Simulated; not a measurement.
Program: an electronic-structure code. Geometries: PBE0-D4/def2-TZVP. ΔE: electronic, gas phase. CCSD(T)/CBS is the MP2 limit (def2-TZVPP, def2-QZVPP) plus CCSD(T) − MP2 in def2-TZVPP, frozen cores. DFT in def2-TZVPP. B3LYP here is the variant with VWN-RPA as its local correlation; programs differ in this. Each species was taken in one conformer, which may not be the lowest.

Reaction (formal exchange of groups at a B–N bond): `BBN` + `C=CCC` → `BBC=C` + `CCN`

```csv
level,ΔE (kJ/mol)
PBE0-D4,149.7
B3LYP-D4,149.5
B2PLYP,150.9
PBE-QIDH,152.3
LC-ωPBE,154.9
HF/def2-SVP,148.0
CCSD(T)/def2-SVP,160.3
MP2/def2-QZVPP,155.1
```

(1) What does CCSD(T)/CBS give? (Estimate.)

(2) What do rigid-rotor, harmonic-oscillator terms from PBE0-D4/def2-TZVP frequencies (298.15 K, 1 bar) make of the CCSD(T)/CBS value? (An estimate is asked.)

Largest T1 diagnostic among the species: 0.013.

## Answers

(1) Computed: +150.5 kJ/mol. The listed levels differ from it by -0.8, -1.0, 0.4, 1.8, 4.4, -2.5, 9.8, 4.6 kJ/mol.

(2) The program gave: ΔZPE = -2.7 kJ/mol, ΔH = +148.5 kJ/mol, ΔS = 6 J/(mol·K), ΔG = +146.6 kJ/mol.

In def2-TZVPP, CCSD(T) changes the Hartree–Fock value by +6.5 kJ/mol (the triples alone add +0.2 kJ/mol) and MP2 changes it by +11.0 kJ/mol. From BLYP to BHLYP (50 % exact exchange), in def2-TZVPP and without D4, ΔE moves by +3.6 kJ/mol.

CCSD(T)/CBS has its own doubt, a few kJ/mol and more with outer-core shells, so smaller differences from it don't rank the levels.

Wall times of runs on species here (8 to 12 atoms): PBE0-D4/def2-TZVPP single point (4 runs), 1.2 to 2.6 s each; LC-wPBE/def2-TZVPP single point (2 runs), 1.8 to 2.7 s each; PBE0-D4/def2-TZVP relaxation (4 runs), 7.5 to 24 s each; PBE0-D4/def2-TZVP vibrational analysis (4 runs), 47 s to 1.9 min each. They ran on 2 threads of Arm Neoverse V1 (where recorded). Some hosts were shared, so the times are rough. The program was a development build.
